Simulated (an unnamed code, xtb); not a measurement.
Relative energy of two structures of CH4CaFN

We compare a, a singlet given by its coordinates, with b, a singlet given by its coordinates. Both are isolated molecules in the gas phase, relaxed with PBE0-D3(BJ)/def2-SVP.

a (Å):

| atom | x (Å) | y (Å) | z (Å) |
| --- | --- | --- | --- |
| C | -1.5411 | -0.2588 | 1.2032 |
| Ca | 0.9773 | 1.7726 | 0.6412 |
| F | 2.5205 | 1.0987 | -0.3903 |
| N | -0.9179 | 1.0342 | 1.3490 |
| H | -2.5105 | -0.2416 | 0.6591 |
| H | -1.7396 | -0.7829 | 2.1634 |
| H | -0.8883 | -0.9389 | 0.6239 |
| H | -1.5527 | 1.6281 | 1.8871 |

Close contacts (Å): C1–N4 1.44, Ca2–F3 1.97, Ca2–N4 2.15, C1–H5 1.11, C1–H6 1.11, C1–H7 1.11, N4–H8 1.02.

b (Å):

```xyz
8

C     0.9724   -0.2614    0.3448
Ca    2.5404    0.5251   -2.3228
F     3.2147    1.3478   -0.6211
N     0.8326   -0.5804   -0.8803
H     0.3152   -0.6455    1.1422
H     1.7941    0.4311    0.5962
H     0.0535   -1.2241   -1.0426
H     2.8769    0.4469   -4.3538
```

Close contacts (Å): C1–N4 1.27, Ca2–F3 2.01, Ca2–N4 2.49, C1–H5 1.10, C1–H6 1.10, Ca2–H8 2.06, N4–H7 1.02.

Q: Which of the two would you expect CCSD(T)/def2-TZVP electronic energies to favour?

A: Structure a; the calculation gives E(b) − E(a) = +18.2 kcal/mol.

How the difference moves with the method:

| level | geometry | E(b) − E(a) (kcal/mol) | departure from the last row (kcal/mol) | job, with rough time for the two |
| --- | --- | --- | --- | --- |
| PBE0-D3(BJ)/def2-SVP | PBE0-D3(BJ)/def2-SVP | +22.2 | +4.0 | optimisation, 70 s |
| HF/def2-TZVP | PBE0-D3(BJ)/def2-SVP | +10.6 | −7.6 | part of the CCSD(T) run |
| MP2/def2-TZVP | PBE0-D3(BJ)/def2-SVP | +22.0 | +3.8 | part of the CCSD(T) run |
| CCSD(T)/def2-TZVP | PBE0-D3(BJ)/def2-SVP | +18.2 |  | single point, 87 s |

The levels shown agree on the order. The largest departure from CCSD(T)/def2-TZVP is that of HF/def2-TZVP, 7.6 kcal/mol. Levels run at GFN2-xTB geometries aren't shown.

With harmonic frequencies from PBE0-D3(BJ)/def2-SVP (ideal gas, rigid rotor, one conformer each, 298.15 K, 1 atm): on the last row, ΔE + ΔZPE = +14.6, ΔH = +14.9, ΔG = +14.6 kcal/mol.

The correlated steps freeze 8 core orbitals; the last core shell of Ca is correlated, in a basis made for valence electrons. Programs: unnamed code; the last row on 2 threads of Arm Neoverse V1 on a shared host.
